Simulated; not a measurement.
Results of a calculation; reference values are marked as such.
Code: a radial shooting solver on a logarithmic mesh with Libxc functionals. Model: scalar-relativistic Kohn-Sham, PBE, spin-polarised, spherical densities, finite nucleus; open shells are filled with parallel spins first (spin-orbit coupling, left out, can overturn this in heavy ions); Fermi nuclear charge, rms radius of each element as measured or else 0.836 A^(1/3) + 0.57 fm. Response by self-consistent Sternheimer equations with the Hartree and adiabatic LDA kernel, the relativistic mass of each level held fixed and spin-orbit coupling left out. For heavy and open-shell atoms this level of theory can miss by tens of per cent. Estimate the static dipole polarisabilities of Cm+ ([Rn] 5f7 7s2) and Hg ([Hg]) and the C6 coefficients of the three pairs.

Answer. alpha = 66.37 and 35.15 bohr^3; C6 = 792.4 (Cm+-Cm+), 510.9 (Cm+-Hg), 341.5 (Hg-Hg) hartree bohr^6.

Timing: of two timed runs behind this, the shorter took 3.4 s of wall time and the longer 4.2 s, on one thread (processor not recorded).
